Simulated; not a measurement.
CH$_{5}$BFN. Total charge 0; spin multiplicity 1. The bonds changed during the relaxation, so this is another structure than the one it started from.

```json
{"atom": "B1", "x (Å)": "0.4187", "y (Å)": "1.1047", "z (Å)": "-0.1116"}
{"atom": "C2", "x (Å)": "-0.4380", "y (Å)": "-0.1826", "z (Å)": "-0.1558"}
{"atom": "N3", "x (Å)": "-0.1228", "y (Å)": "-1.3551", "z (Å)": "0.3249"}
{"atom": "F4", "x (Å)": "-1.6273", "y (Å)": "-0.2080", "z (Å)": "-0.7165"}
{"atom": "H5", "x (Å)": "-0.2757", "y (Å)": "1.9355", "z (Å)": "0.4436"}
{"atom": "H6", "x (Å)": "1.4615", "y (Å)": "0.8662", "z (Å)": "0.4583"}
{"atom": "H7", "x (Å)": "0.5520", "y (Å)": "1.4386", "z (Å)": "-1.2745"}
{"atom": "H8", "x (Å)": "-0.7396", "y (Å)": "-2.1509", "z (Å)": "0.2538"}
{"atom": "H9", "x (Å)": "0.7711", "y (Å)": "-1.4483", "z (Å)": "0.7779"}
```

**Question.** What are the harmonic wavenumbers in cm⁻¹ at PBE0-D4/def2-TZVP (finite differences of forces, unscaled)? (Estimate.)

**Answer.** Computed: 96, 331, 389, 507, 605, 722, 796, 834, 871, 1037, 1059, 1127, 1154, 1385, 1483, 1666, 2421, 2468, 2503, 3577, 3716.

**Question.** Is this a minimum?

**Answer.** Yes, all 21 modes are real.

**Question.** Give the ideal-gas thermochemistry at 298.15 K and 1 bar (rigid rotor, harmonic oscillator; point group Cs, symmetry number 1).

**Answer.** Zero-point energy 171.9 kJ/mol; H(298) − E = 187.8 kJ/mol; entropy 294.4 J/(mol·K), of which translation 160.1, rotation 100.8, vibration 33.5; G(298) − E = 100.0 kJ/mol. Modes under 100 cm⁻¹ are hindered rotations or soft bends, so the harmonic entropy is rough.

Wall times of runs on this molecule (9 atoms): PBE0-D4/def2-TZVP relaxation, 17 s; PBE0-D4/def2-TZVP vibrational analysis, 1.7 min. They ran on 2 threads of Arm Neoverse V1. The hosts were shared, and the program was a development build.
